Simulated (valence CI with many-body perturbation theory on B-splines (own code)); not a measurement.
# Db⁷²⁺: electric-dipole lines

Calculated by relativistic CI+MBPT: five valence electrons over a frozen Dirac-Fock core [Ar] 3d10, a basis of 9 s, 9 p, 8 d, 6 f, 3 g, 1 h functions for each j, with the one-electron correlation potential Σ1, the two-electron term Σ2, the three-electron term Σ3, Breit, model QED; selected CI, second order for the rest (own B-spline code, finite nucleus).

The last digits are not significant, and no measured levels were compared; by estimate large intervals hold to a few tenths of a per cent, small ones and those within an open d or f shell to about a per cent. Among the levels kept, up to 560 cm⁻¹ of a level comes from second order outside the variational space, and about a tenth of that is noise between levels of different J, which matters for small intervals.

Lines 201 to 224 of 224 in falling wavelength, among levels below 100.164 Ry, chosen from the strongest by gf and those to the six lowest levels. Wavelengths and rates use the calculated energies. Electric multipoles are in the length gauge, E1 and E2 with the static RPA response of the core. Weak lines are less certain than strong ones. Lines between different terms over intervals too small for the method are left out, as are lines whose strength nearly cancels. The highest levels of a list are the least certain.

Levels are named by their leading jj configuration (3d3/2^4 stands for four electrons in 3d with j = 3/2), which in mixed levels can hold well under half, so a name can repeat and another be missing. Letters in brackets count levels of one name in rising energy.

```
λ vac (nm)                               Upper                       Lower   A (s⁻¹)  log gf  Branch %
     1.307  (4s^2 4p1/2 4p3/2 4f5/2) J=5/2 [c]  (4s^2 4p1/2^2 4d5/2) J=5/2  1.51e+13    0.37      88.5
     1.304  (4s^2 4p1/2 4p3/2 4f5/2) J=3/2 [b]  (4s^2 4p1/2^2 4d5/2) J=5/2  1.16e+13    0.07      87.5
     1.303          (4s^2 4p1/2 4d3/2^2) J=3/2  (4s^2 4p1/2^2 4d3/2) J=3/2  4.14e+13    0.62      99.7
     1.286  (4s 4p1/2^2 4p3/2 4d5/2) J=5/2 [a]  (4s^2 4p1/2^2 4d3/2) J=3/2  8.61e+05   -6.89       0.0
     1.273  (4s 4p1/2^2 4p3/2 4d5/2) J=3/2 [a]  (4s^2 4p1/2^2 4d3/2) J=3/2  8.96e+11   -1.06      29.0
     1.251      (4s 4p1/2^2 4p3/2 4d5/2) J=1/2  (4s^2 4p1/2^2 4d3/2) J=3/2  4.64e+10   -2.66       2.5
     1.246  (4s 4p1/2^2 4p3/2 4d5/2) J=3/2 [b]  (4s^2 4p1/2^2 4d3/2) J=3/2  4.79e+09   -3.35       0.1
     1.241  (4s 4p1/2^2 4p3/2 4d5/2) J=5/2 [b]  (4s^2 4p1/2^2 4d3/2) J=3/2  5.28e+09   -3.14       0.1
     1.207                (4s^2 4p3/2^3) J=3/2  (4s^2 4p1/2^2 4d3/2) J=3/2  4.98e+08   -4.36       2.1
     1.190  (4s^2 4p1/2 4p3/2 4d5/2) J=3/2 [a]  (4s^2 4p1/2^2 4p3/2) J=3/2  2.48e+10   -2.68       2.3
     1.189      (4s^2 4p1/2 4d3/2 4d5/2) J=5/2  (4s^2 4p1/2^2 4d3/2) J=3/2  1.82e+09   -3.64       0.1
     1.186  (4s^2 4p1/2 4p3/2 4d5/2) J=5/2 [a]  (4s^2 4p1/2^2 4p3/2) J=3/2  4.01e+10   -2.29       3.9
     1.183  (4s^2 4p1/2 4d3/2 4d5/2) J=3/2 [a]  (4s^2 4p1/2^2 4d3/2) J=3/2  3.38e+10   -2.55       1.8
     1.180      (4s^2 4p1/2 4d3/2 4d5/2) J=1/2  (4s^2 4p1/2^2 4d3/2) J=3/2  2.74e+07   -5.94       0.0
     1.170  (4s^2 4p1/2 4p3/2 4d5/2) J=5/2 [b]  (4s^2 4p1/2^2 4p3/2) J=3/2  9.55e+09   -2.93       0.3
     1.163  (4s^2 4p1/2 4p3/2 4f5/2) J=5/2 [a]  (4s^2 4p1/2^2 4d3/2) J=3/2  6.85e+08   -4.08       0.0
     1.162  (4s^2 4p1/2 4p3/2 4d5/2) J=3/2 [b]  (4s^2 4p1/2^2 4p3/2) J=3/2  7.34e+10   -2.23       4.1
     1.160  (4s^2 4p1/2 4p3/2 4f5/2) J=3/2 [a]  (4s^2 4p1/2^2 4d3/2) J=3/2  3.18e+09   -3.59       0.2
     1.159      (4s^2 4p1/2 4p3/2 4d5/2) J=1/2  (4s^2 4p1/2^2 4p3/2) J=3/2  8.94e+10   -2.44       4.1
     1.159  (4s^2 4p1/2 4p3/2 4f5/2) J=5/2 [b]  (4s^2 4p1/2^2 4d3/2) J=3/2  9.42e+09   -2.94       0.1
     1.147  (4s^2 4p1/2 4d3/2 4d5/2) J=3/2 [b]  (4s^2 4p1/2^2 4d3/2) J=3/2  5.71e+09   -3.35       0.0
     1.143  (4s^2 4p1/2 4p3/2 4f5/2) J=5/2 [c]  (4s^2 4p1/2^2 4d3/2) J=3/2  2.94e+09   -3.46       0.0
     1.141      (4s^2 4p1/2 4p3/2 4f5/2) J=1/2  (4s^2 4p1/2^2 4d3/2) J=3/2  1.75e+10   -3.16       1.5
     1.141  (4s^2 4p1/2 4p3/2 4f5/2) J=3/2 [b]  (4s^2 4p1/2^2 4d3/2) J=3/2  5.44e+09   -3.37       0.0
```

Time and hardware: the run behind this took 3.8 min of wall time on one thread of Intel Xeon Platinum 8488C (Sapphire Rapids). The host was shared, so the time is rough.
